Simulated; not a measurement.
Geometry optimisation, UHF/def2-SVP.

Input:

```yaml
crystal:
  periodic: [false, false, false]
  atoms:
    - { symbol: W, position_ang: [0.0, 0.0, -0.609405] }
    - { symbol: H, position_ang: [5.0e-06, 3.0e-06, 2.322106] }
    - { symbol: H, position_ang: [1.471599, -2.4e-05, 0.210904] }
    - { symbol: H, position_ang: [-2.4e-05, 1.471599, 0.210904] }
    - { symbol: H, position_ang: [-1.4716, 2.4e-05, 0.210904] }
    - { symbol: H, position_ang: [2.4e-05, -1.4716, 0.210904] }
    - { symbol: H, position_ang: [0.0, 0.0, -2.345993] }
    - { symbol: F, position_ang: [-3.0e-06, -2.0e-06, 3.229674] }
magnetization:
  spin_polarized: true
  initial_magnetization: 1
basis:
  gaussian: { orbitals: def2-SVP }
hamiltonian:
  xc: hf
relax:
  f_tol: 0.03
  max_steps: 50
output:
  orbitals: {}
```

Run as:

```bash
$ dft run input.yaml --threads 1 --pin off --max-ram 2048MiB --backend cpu --events-out ev --progress --plain --runs-dir out
```

**Question.** Where does it end, and by what steps?

**Answer.** The run ended unconverged. The force dipped under the threshold on the way, but the program's further checks kept it going. After 49 steps the energy has fallen by 0.346 eV; F8 moved furthest, 1.00 Å.

| step | energy less start (eV) | largest force component (eV/Å) | accepted |
| --- | --- | --- | --- |
| 0 | 0.0000 | 0.711 | yes |
| 2 | -0.0538 | 0.248 | yes |
| 4 | -0.0697 | 0.121 | yes |
| 6 | -0.0726 | 0.060 | yes |
| 8 | -0.0728 | 0.137 | yes |
| 10 | -0.0732 | 0.045 | yes |
| 12 | -0.0739 | 0.099 | yes |
| 14 | -0.0793 | 0.199 | yes |
| 16 | -0.1114 | 0.418 | yes |
| 18 | -0.1385 | 0.328 | yes |
| 20 | -0.1543 | 0.419 | yes |
| 22 | -0.1273 | 2.140 | no |
| 24 | -0.1948 | 0.089 | yes |
| 26 | -0.2247 | 0.327 | yes |
| 28 | -0.2364 | 0.151 | yes |
| 30 | -0.2627 | 0.047 | yes |
| 32 | -0.3015 | 0.528 | yes |
| 34 | -0.2169 | 2.149 | no |
| 36 | -0.3312 | 0.115 | yes |
| 38 | -0.3352 | 0.224 | yes |
| 40 | -0.3389 | 0.126 | yes |
| 42 | -0.3399 | 0.104 | yes |
| 44 | -0.3431 | 0.110 | yes |
| 46 | -0.3446 | 0.052 | yes |
| 48 | -0.3415 | 0.636 | no |
| 49 | -0.3465 | 0.044 | yes |

```xyz
8
Properties=species:S:1:pos:R:3
W -0.139 -0.098 -0.380
H 0.393 -0.318 2.672
H 1.322 0.320 0.335
H 0.102 1.471 0.152
H -1.671 0.501 0.082
H 0.484 -1.517 0.358
H -0.077 -0.259 -2.104
F -0.414 -0.100 2.325
```

Time of the run: 61 s on 1 thread of Arm Neoverse V2 (shared host), peak memory 0.17 GiB.
